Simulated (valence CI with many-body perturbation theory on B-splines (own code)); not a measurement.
# Energy levels of Rf³⁸⁺

Level of theory: relativistic CI+MBPT: six valence electrons over a frozen Dirac-Fock core [Kr] 4d10 4f14, radial functions for each j: 9 s, 9 p, 8 d, 6 f, 3 g, 1 h, with the one-electron correlation potential Σ1, the two-electron term Σ2, the three-electron term Σ3, Breit, model QED; selected CI, second order for the rest, scaled by the run's own slope (own B-spline code, finite nucleus).

The last digits are not significant, and no measured levels were compared; by estimate large intervals hold to a few tenths of a per cent, small ones and those within an open d or f shell to about a per cent. Among the levels kept, up to 340 cm⁻¹ of a level comes from second order outside the variational space, and about a tenth of that is noise between levels of different J, which matters for small intervals. The list stops below the first excitations out of the core. The start configuration was taken from a lighter ion of the sequence.

Levels 1 to 14 of 14, with energies above the lowest level, (5s^2 5p1/2^2 5p3/2^2) J=2. "Leading %" is the weight of the configuration and term that name the level; weights of strongly mixed levels are sums over their largest components and can fall short. In the jj column 3d3/2^4 stands for four electrons in 3d with j = 3/2. Lifetimes count E1, E2, E3, M1 and M2 decay at the calculated energies, and are blank where another channel may lead or the interval is too uncertain; long ones can be off by a factor of two.

| No. | Configuration | Term | J | E (cm⁻¹) | Leading % | Lifetime | g | Leading jj |
| --- | --- | --- | --- | --- | --- | --- | --- | --- |
| 1 | 5s2.5p4 | 3P | 2 | 0 | 68 |  | 1.337 | 5s^2 5p1/2^2 5p3/2^2 (99 %) |
| 2 | 5s2.5p4 | 1S | 0 | 55315 | 65 | 200 ms |  | 5s^2 5p1/2^2 5p3/2^2 (99 %) |
| 3 | 5s2.5p3.5d | 3D° | 2 | 1139900 | 32 | 42.4 ps | 1.048 | 5s^2 5p1/2^2 5p3/2 5d3/2 (99 %) |
| 4 | 5s2.5p3.5d | 3P° | 0 | 1156300 | 63 | 2.48 s |  | 5s^2 5p1/2^2 5p3/2 5d3/2 (99 %) |
| 5 | 5s2.5p3.5d | 3D° | 1 | 1162200 | 33 | 16.9 ps | 1.112 | 5s^2 5p1/2^2 5p3/2 5d3/2 (99 %) |
| 6 | 5s2.5p3.5d | 3F° | 3 | 1164600 | 28 | 310 ps | 1.093 | 5s^2 5p1/2^2 5p3/2 5d3/2 (98 %) |
| 7 | 5s2.5p4 | 3P | 1 | 1266300 | 99 | 22.7 ns | 1.498 | 5s^2 5p1/2 5p3/2^3 (99 %) |
| 8 | 5s2.5p4 | 1D | 2 | 1292300 | 67 | 35.1 ns | 1.156 | 5s^2 5p1/2 5p3/2^3 (99 %) |
| 9 | 5s2.5p3.5d | 3F° | 4 | 1371100 | 51 | 8.83 μs | 1.255 | 5s^2 5p1/2^2 5p3/2 5d5/2 (99 %) |
| 10 | 5s2.5p3.5d | 3D° | 2 | 1396500 | 33 | 3.27 ps | 1.240 | 5s^2 5p1/2^2 5p3/2 5d5/2 (98 %) |
| 11 | 5s2.5p3.5d | 3D° | 3 | 1459500 | 44 | 1.05 ps | 1.209 | 5s^2 5p1/2^2 5p3/2 5d5/2 (97 %) |
| 12 | 5s2.5p3.5d | 3D° | 1 | 1482100 | 34 | 1.72 ps | 1.056 | 5s^2 5p1/2^2 5p3/2 5d5/2 (98 %) |
| 13 | 5s.5p5 | 3P° | 2 | 2042300 | 94 | 1.03 ps | 1.489 | 5s 5p1/2^2 5p3/2^3 (94 %) |
| 14 | 5s.5p5 | 1P° | 1 | 2118400 | 56 | 516 fs | 1.176 | 5s 5p1/2^2 5p3/2^3 (91 %) |

The ionisation energy to 5s2.5p3 2P°_3/2 of the next ion comes out as 1417.7 eV. All 14 levels together are meant to be complete up to 2294500 cm⁻¹.

The run behind this took 8.8 min (wall time) on one thread of Intel Xeon at 2.3 GHz. The host was shared, so the time is rough.
